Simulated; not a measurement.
Question: The table gives one normalised radial function P(r) = r R(r) of Sg- in [Rn] 5f14 6d5 7s2 (r in bohr). Method: scalar-relativistic Kohn-Sham, PBE, spin-unpolarised, spherical densities, finite nucleus; Fermi nuclear charge, rms radius 5.97 fm (estimated from 0.836 A^(1/3) + 0.57 fm); hard spherical wall at 3.5 bohr; computed with a radial shooting solver on a logarithmic mesh with Libxc functionals.

| r | P |
|---|---|
| 0.001696 | 0.0000 |
| 0.002245 | 0.0000 |
| 0.002994 | 0.0000 |
| 0.003961 | 0.0000 |
| 0.005241 | 0.0000 |
| 0.00699 | 0.0001 |
| 0.009249 | 0.0003 |
| 0.01224 | 0.0008 |
| 0.01632 | 0.0021 |
| 0.0216 | 0.0054 |
| 0.02857 | 0.0135 |
| 0.03811 | 0.0330 |
| 0.05043 | 0.0737 |
| 0.06672 | 0.1518 |
| 0.08899 | 0.2859 |
| 0.1177 | 0.4604 |
| 0.1558 | 0.6159 |
| 0.2078 | 0.6228 |
| 0.2749 | 0.3479 |
| 0.3638 | -0.2017 |
| 0.4852 | -0.8216 |
| 0.642 | -1.1572 |
| 0.8494 | -1.1001 |
| 1.133 | -0.7838 |
| 1.499 | -0.4488 |
| 1.983 | -0.2117 |
| 2.645 | -0.0763 |
| 3.5 | 0.0000 |

Which n and l does it have? It may be an empty orbital.

Answer: n = 5, l = 3: the number of nodes gives n - l - 1 = 1, the rise at small r (about r^(l+1), flatter next to the nucleus through relativity) gives l, and the extent must fit the shell. The curve is that of 5f. 5f: eigenvalue -3.550 eV, 1 radial node at r = 0.332 bohr, <r> = 0.873 bohr, 90 % of the charge inside 1.36 bohr.

The calculation behind this took 0.17 s (wall time) on one thread (processor not recorded).
